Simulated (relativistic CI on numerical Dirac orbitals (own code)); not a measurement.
Level scheme of Md24+

Computed by Dirac-Coulomb-Breit CI, KLI orbitals optimised for each configuration, QED by a radiative potential, unscaled Slater integrals (own radial code, finite nucleus).

Configurations in the expansion (outside the closed core [Kr] 4d10): 4f14 5s2 5p6 5d9, 4f14 5s2 5p6 5d8 5f, 4f14 5s2 5p5 5d10, 4f14 5s2 5p6 5d8 6s, 4f14 5s2 5p6 5d8 5g, 4f14 5s 5p6 5d10, 4f14 5s2 5p5 5d9 5f, 4f14 5s2 5p6 5d8 6p, 4f14 5s2 5p6 5d7 5f 6s, 4f14 5s2 5p6 5d7 6s 6p, 4f14 5s2 5p5 5d9 5g, 4f14 5s2 5p6 5d8 6d, 4f14 5s 5p6 5d9 5f, 4f14 5s2 5p5 5d9 6s, 4f14 5s2 5p6 5d7 5f 5g, 4f14 5s2 5p6 5d8 7s, 4f14 5s2 5p6 5d8 6f, 4f14 5s2 5p6 5d8 7p, 4f14 5s2 5p5 5d9 6d, 4f14 5s2 5p6 5d8 7f, 4f14 5s2 5p6 5d8 8p, 4f13 5s2 5p6 5d10, 4f14 5s 5p6 5d8 6s 6p, 4f14 5s2 5p6 5d7 6s2, 4f14 5s2 5p6 5d6 5f 6s2, 4f14 5s2 5p6 5d6 5g 6s2, 4f14 5s2 5p5 5d7 5f 6s2, 4f14 5p6 5d10 6s, 4f14 5p5 5d10 5f 6s. Double excitations out of closed p, d and f shells are left out; levels of such configurations are missing from the list, as are those of other unlisted configurations, and high levels can miss mixing partners.

The lowest level is 4f14 5s2 5p6 5d9 2D_5/2, with 100 % of that term; Hund's rules for 4f14 5s2 5p6 5d9 give 2D with J = 5/2, in agreement.

```csv
No.,Configuration,Term,J,E (cm⁻¹),%,jj configuration (%)
1,4f14 5s2 5p6 5d9,2D,5/2,0,100,5d5/2^5 (100)
2,4f14 5s2 5p6 5d9,2D,3/2,149269,100,5d3/2^3 5d5/2^6 (100)
3,4f14 5s2 5p5 5d10,2P°,3/2,1164967,63,5p3/2^3 (63)
4,5d8(3F) 5f,4D°,5/2,1190231,28,5d5/2^4 5f5/2 (99)
5,5d8(3F) 5f,4F°,7/2,1197326,47,5d5/2^4 5f5/2 (88)
6,5d8(3F) 5f,4D°,3/2,1204686,26,5d5/2^4 5f5/2 (71)
7,5d8(3F) 5f,4G°,9/2,1213848,36,5d5/2^4 5f5/2 (81)
8,5d8(3F) 5f,2I°,13/2,1213932,40,5d5/2^4 5f5/2 (98)
9,5d8(3F) 6s,4F,9/2,1214072,88,5d5/2^4 6s (99)
10,5d8(1D) 5f,2F°,5/2,1214462,38,5d5/2^4 5f5/2 (86)
11,5d8(3F) 5f,4H°,11/2,1222142,41,5d5/2^4 5f5/2 (90)
12,5d8(3F) 6s,2F,7/2,1228900,58,5d5/2^4 6s (99)
13,5d8(3F) 5f,4D°,7/2,1230642,27,5d5/2^4 5f5/2 (77)
14,5d8(3F) 5f,4I°,15/2,1233576,85,5d5/2^4 5f7/2 (99)
15,5d8(1D) 5f,2D°,3/2,1233760,48,5d5/2^4 5f5/2 (89)
16,5d8(1G) 5f,2P°,1/2,1234562,45,5d5/2^4 5f7/2 (98)
17,5d8(1D) 6s,2D,5/2,1237088,47,5d5/2^4 6s (100)
18,5d8(3F) 5f,2G°,9/2,1238963,48,5d5/2^4 5f7/2 (78)
19,5d8(3F) 5f,4H°,13/2,1243293,68,5d5/2^4 5f7/2 (98)
20,5d8(1D) 6s,2D,3/2,1244005,51,5d5/2^4 6s (99)
21,5d8(1D) 5f,2H°,9/2,1245639,28,5d5/2^4 5f5/2 (89)
22,5d8(1D) 5f,2P°,1/2,1249235,50,5d5/2^4 5f5/2 (98)
23,5d8(3F) 5f,2F°,7/2,1255117,43,5d5/2^4 5f7/2 (77)
24,5d8(1D) 5f,2H°,11/2,1258433,46,5d5/2^4 5f7/2 (90)
25,5d8(1S) 5f,2F°,5/2,1272509,33,5d5/2^4 5f7/2 (56)
26,5d8(1D) 5f,2G°,9/2,1275453,43,5d5/2^4 5f7/2 (93)
27,5d8(1S) 6s,2S,1/2,1282543,47,5d5/2^4 6s (98)
28,5d8(3F) 5f,4G°,11/2,1285790,48,5d5/2^4 5f7/2 (97)
29,5d8(1D) 5f,2P°,3/2,1288954,26,5d5/2^4 5f7/2 (52)
30,5d8(3P) 5f,2D°,3/2,1294955,33,5d5/2^4 5f7/2 (90)
```

Energies count from the lowest computed level; ° marks odd parity. Percentages are summed over parent terms; the parents shown are those of the largest component, closed shells are left out there. Filled j subshells are mostly left out of the jj labels.

The mean weight of the leading LS term, summed over parents, in these 30 levels is 49 %, and that of the leading jj configuration (from the same eigenvectors) 88 %, so jj coupling describes them better and the LS labels are nominal.

At this charge energies of transitions that change n are usually good to better than 1 %, and those within a shell (Δn = 0) to a few per cent.

LS names give the leading component of a level, which can be under half, so a name can repeat, a term be missing and a line seem to break the LS rules.

The run behind this needed 8.1 s on one thread of Intel Xeon 6975P-C (Granite Rapids). The host was shared, so the time is rough.
